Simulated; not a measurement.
Results of a calculation; reference values are marked as such.
Question: Rf+, configuration [Rn] 5f14 6d1 7s2. Level of theory: scalar-relativistic Kohn-Sham, PBEsol, spin-polarised, spherical densities, point nucleus; open shells are filled with parallel spins first (spin-orbit coupling, left out, can overturn this in heavy ions) (a radial shooting solver on a logarithmic mesh with Libxc functionals). Some entries of the table are withheld. Estimate them.

| orbital | occ. | eigenvalue (hartree) | <r^2> (bohr^2) |
|---|---|---|---|
| 1s down | 1 | -5816.521 | 0.0001798 |
| 1s up | 1 | -5816.521 | 0.0001798 |
| 2s up | 1 | -1143.239 | 0.002644 |
| 2s down | 1 | -1143.238 | 0.002644 |
| 2p up | 3 | -897.1871 | 0.002578 |
| 2p down | 3 | -897.1866 | 0.002578 |
| 3s up | 1 | -299.7150 | 0.01706 |
| 3s down | 1 | -299.7149 | 0.01706 |
| 3p up | 3 | -233.3485 | 0.01950 |
| 3p down | 3 | -233.3484 | 0.01950 |
| 3d up | 5 | -187.2968 | 0.01646 |
| 3d down | 5 | -187.2965 | 0.01646 |
| 4s up | 1 | -81.89421 | 0.07687 |
| 4s down | 1 | -81.89383 | 0.07687 |
| 4p up | 3 | -60.38369 | 0.09392 |
| 4p down | 3 | -60.38333 | 0.09392 |
| 4d up | 5 | -42.83551 | 0.1013 |
| 4d down | 5 | -42.83508 | 0.1013 |
| 4f up | 7 | -25.54960 | 0.09409 |
| 4f down | 7 | -25.54923 | 0.09409 |
| 5s up | 1 | -19.64554 | 0.3070 |
| 5s down | 1 | -19.64467 | 0.3070 |
| 5p up | 3 | -12.66486 | 0.4038 |
| 5p down | 3 | -12.66419 | 0.4038 |
| 5d up | 5 | -6.53137 | 0.5377 |
| 5d down | 5 | -6.53072 | 0.5376 |
| 6s up | 1 | -3.16968 | 1.447 |
| 6s down | 1 | -3.16324 | 1.442 |
| 6p up | 3 | -1.54113 | 2.386 |
| 6p down | 3 | -1.52687 | 2.370 |
| 5f up | 7 | -0.95175 | 1.069 |
| 5f down | 7 | -0.94800 | 1.061 |
| 7s up | 1 | -0.47132 | 10.06 |
| 7s down | 1 | -0.44999 | 10.29 |
| 6d up | 1 | -0.35650 | (1) |
| 6d down | 0 | -0.33425 | (2) |

Answer: 
(1) 6d up <r^2> (bohr^2): 6.949
(2) 6d down <r^2> (bohr^2): 7.098

Time and hardware: the calculation behind this took 0.41 s of wall time on one thread (processor not recorded).
